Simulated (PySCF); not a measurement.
Species: C5H9N2O (charge +1).
SMILES: `[n+]1(c(OC)c[nH]c1)C`

Method used: TDDFT PBE0/def2-SVPD, vertical, gas phase, core orbitals frozen in the response (PySCF 2.14.0, density-fitted response routines). One conformer (not necessarily the lowest) at the GFN2-xTB geometry, without solvent, vibrations or thermal averaging. Torsions of this conformer, `[CH3:1][O:2][c:3]1[cH:4][nH:5][cH:6][n+:7]1[CH3:8]`: C1–O2–C3–C4 0°.

Computed states:

```csv
state,E (eV),f
S1,5.51,0.130
S2,6.78,0.0001
S3,6.98,0.0048
S4,7.15,0.027
S5,7.78,0.357
S6,7.82,0.028
```

Broadening: Gaussians 0.25 eV wide at half height, area fixed by f = 4.319×10⁻⁹ ∫ε dν̃. The cross-section is σ = 3.8235×10⁻²¹ ε cm², given in Mb (10⁻¹⁸ cm²). The width is an assumption, not a result. The curve ends short of the highest state used, and states not computed would add to its high-energy end.

Problem. Give the broadened spectrum and its maxima.

Solution. 
E (eV), σ (Mb) and a bar:
```
     5.14       0.12 
     5.23       1.64 #
     5.32      10.75 ######
     5.41      34.35 ###################
     5.50      53.50 ##############################
     5.59      40.62 #######################
     5.68      15.03 ########
     5.77       2.71 ##
     5.86       0.24 
     5.95       0.01 
     6.04       0.00 
     6.13       0.00 
     6.23       0.00 
     6.32       0.00 
     6.41       0.00 
     6.50       0.00 
     6.59       0.01 
     6.68       0.05 
     6.77       0.32 
     6.86       1.31 #
     6.95       3.70 ##
     7.04       8.02 ####
     7.13      11.63 #######
     7.22       9.31 #####
```

Maxima: 225 nm (5.51 eV), ε about 14000, made up of S1 (100%); 174 nm (7.14 eV), ε about 3100, made up of S4 (95%) (ε in L mol⁻¹ cm⁻¹; maxima over ε = 5, shares over 10%).

Problem. On this curve, what absorbance would a 10⁻³ mol/L sample give at 222 nm over a 1 cm path?

Solution. 222 nm is 5.585 eV, where ε is about 11000 L mol⁻¹ cm⁻¹, so A = ε c l ≈ 11 (Beer–Lambert, with the gas-phase spectrum and the assumed width).

Problem. What would ε be at 5.51 eV, the highest of these maxima, with half the width (0.125 eV)?

Solution. About 28100 L mol⁻¹ cm⁻¹ against 14100, a factor of about 2.00; a lone state at its own centre would give exactly 2.

Problem. Does any computed singlet lie in the visible range?

Solution. No computed singlet lies in the visible range (380 to 750 nm); the lowest, at 225 nm, stands 2.25 eV above its violet end (3.26 eV).

On one thread of an Arm Neoverse V1 (shared host), this took 40 s and 0.96 GiB of memory at its peak.
